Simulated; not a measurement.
Species: the californium ion Cf11+. Configuration: [Xe] 4f14 5d10 5f(5/2: 4, 7/2: 0) 6s1 6p(1/2: 2, 3/2: 2) (not the ground configuration).

Method: Dirac Kohn-Sham, PBE, spin-unpolarised, spherical densities, finite nucleus; Fermi nuclear charge, rms radius 5.84 fm (estimated from 0.836 A^(1/3) + 0.57 fm); computed with a radial shooting solver on a logarithmic mesh with Libxc functionals.

Energy parts (hartree):
| part | energy |
|---|---|
| total | -33042.0906 |
| kinetic | 41950.2391 |
| electron-nucleus | -86054.4486 |
| Hartree | 11593.7336 |
| exchange-correlation | -531.6146 |

Orbitals (lengths in bohr, moments of r in powers of bohr):
orbital,occ.,eigenvalue (hartree),<r^4>,small-component weight
1s1/2,2,-4972.150,1.392e-07,1.48e-01
2s1/2,2,-957.3861,0.00001825,3.53e-02
2p1/2,2,-926.7559,0.00001018,3.55e-02
2p3/2,4,-733.2531,0.00002157,2.92e-02
3s1/2,2,-251.7834,0.0006474,1.22e-02
3p1/2,2,-237.5001,0.0005408,1.22e-02
3p3/2,4,-192.1778,0.0009322,1.03e-02
3d3/2,4,-169.5686,0.0005800,1.02e-02
3d5/2,6,-160.7273,0.0006747,9.79e-03
4s1/2,2,-71.63212,0.01270,4.55e-03
4p1/2,2,-65.00869,0.01269,4.46e-03
4p3/2,4,-52.80434,0.02059,3.74e-03
4d3/2,4,-42.29493,0.02077,3.52e-03
4d5/2,6,-40.10275,0.02363,3.36e-03
4f5/2,6,-26.26867,0.02250,3.01e-03
4f7/2,8,-25.66676,0.02391,2.95e-03
5s1/2,2,-21.63678,0.2063,1.57e-03
5p1/2,2,-18.91677,0.2374,1.48e-03
5p3/2,4,-15.75320,0.3791,1.22e-03
5d3/2,4,-11.70989,0.5507,1.03e-03
5d5/2,6,-11.21966,0.6237,9.74e-04
5f5/2,4,-6.61696,1.514,6.52e-04
5f7/2,0,-6.52595,1.598,6.36e-04
6s1/2,1,-8.11864,3.111,5.02e-04
6p1/2,2,-7.14332,3.995,4.50e-04
6p3/2,2,-6.34445,6.009,3.80e-04

The highest occupied level is 6p3/2 at -172.64 eV. The configuration is held as typed, so some empty levels lie below it. Summed over all electrons, <r^2> = 27.18 bohr^2, which gives a Langevin (diamagnetic) susceptibility term of -21.5 x 10^-6 cm^3/mol. The density falls to 0.001 e/bohr^3 at r = 2.59 bohr.

Time and hardware: the run behind this needed 0.24 s (wall time) on one thread (processor not recorded).
